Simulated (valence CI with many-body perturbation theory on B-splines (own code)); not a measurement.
# Ts CXII: what the settings do

Calculated by configuration interaction combined with many-body perturbation theory (CI+MBPT): four valence electrons over a frozen Dirac-Fock core [He], radial functions for each j: 6 s, 6 p, 5 d, 3 f, 1 g, with the one-electron correlation potential Σ1, the two-electron term Σ2, the three-electron term Σ3, Breit, model QED; selected CI, second order for the rest, scaled by the run's own slope (own B-spline code, finite nucleus).

The last digits are not significant, and no measured levels were compared; by estimate large intervals hold to a few tenths of a per cent, small ones and those within an open d or f shell to about a per cent. The start configuration was taken from a lighter ion of the sequence.

The reference run has the lowest level (2s^2 2p1/2^2) J=0 and an ionisation energy of 59798.7 eV. Its largest variational space holds 7351 state functions.

Levels are named by their leading jj configuration (3d3/2^4 stands for four electrons in 3d with j = 3/2), which in mixed levels can hold well under half, so a name can repeat and another be missing. Letters in brackets count levels of one name in rising energy.

Changed runs:
A. shift of the energy in Σ1 (hartree) 0 → -110.208
B. box radius (bohr) 0.52114 → 0.8
C. QED terms on → off
D. correlating orbitals by l 3 3 3 2 1 → 2 2 1 1 0; natural orbitals for correlation on → off (bad on purpose)

Excitation energies of the reference run in eV, and shifts in cm⁻¹:

```tsv
Level	Reference	A	B	C	D
(2s^2 2p1/2 2p3/2) J=1	14488	-99	-15	+100004	-38596
(2s^2 2p1/2 2p3/2) J=2	14493	-99	-15	+99779	-38447
(2s 2p1/2^2 2p3/2) J=2	14952	-34	-18	+839472	-33403
(2s 2p1/2^2 2p3/2) J=1	15133	-34	-18	+840564	-27599
(2s^2 2p3/2^2) J=2	29157	-198	-30	+219985	-59418
(2s^2 2p3/2^2) J=0	29288	-198	-30	+220843	-56554
(2s 2p1/2 2p3/2^2) J=2 [a]	29442	-134	-31	+945181	-61900
(2s 2p1/2 2p3/2^2) J=3	29471	-134	-32	+943912	-61840
(2s 2p1/2 2p3/2^2) J=0	29654	-134	-31	+946928	-53695
(2s 2p1/2 2p3/2^2) J=2 [b]	29683	-134	-32	+945799	-54665
(2s 2p1/2 2p3/2^2) J=1 [a]	29689	-134	-33	+945470	-55610
(2s 2p1/2 2p3/2^2) J=1 [b]	29691	-134	-33	+945537	-56194
Ionisation energy (eV)	59798.7	-0.015	-0.0017	+35.8	-7.3
```

Timing: 5 timed runs behind this needed 2.9 to 3.9 s of wall time each (median 3.7 s), on one thread of Intel Xeon 6975P-C (Granite Rapids). The hosts were shared, so the times are rough.
